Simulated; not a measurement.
Values are calculated unless marked as measured or tabulated.
Coulomb parameter of the 6d shell of the hassium ion Hs2+ in the model configuration [Rn] 5f14 6d5 7s1, as a second difference U = [E(n + 1) + E(n - 1) - 2 E(n)] / (1)^2 with all orbitals relaxed. "Bare": the charge of the atom changes with n. "Screened": the 7s shell takes up the change at fixed total charge, which measures U(6d,6d) + U(7s,7s) - 2 U(6d,7s). Level of theory: scalar-relativistic Kohn-Sham, PBE, spin-unpolarised, spherical densities, finite nucleus; Fermi nuclear charge, rms radius 5.97 fm (estimated from 0.836 A^(1/3) + 0.57 fm) (a radial shooting solver on a logarithmic mesh with Libxc functionals).

case             configuration  E - E(n) (eV)
start        [Rn] 5f14 6d5 7s1          0.000
bare +1      [Rn] 5f14 6d6 7s1        -17.936
bare -1      [Rn] 5f14 6d4 7s1         28.444
screened +1      [Rn] 5f14 6d6          0.994
screened -1  [Rn] 5f14 6d4 7s2         -0.542

U(bare) = 10.509 eV, U(screened by 7s) = 0.451 eV, against the Slater integral F0(6d,6d) = 13.026 eV with frozen orbitals.

Time and hardware: 5 timed runs behind this took 0.14 to 0.15 s of wall time each (median 0.14 s), on one thread (processor not recorded).
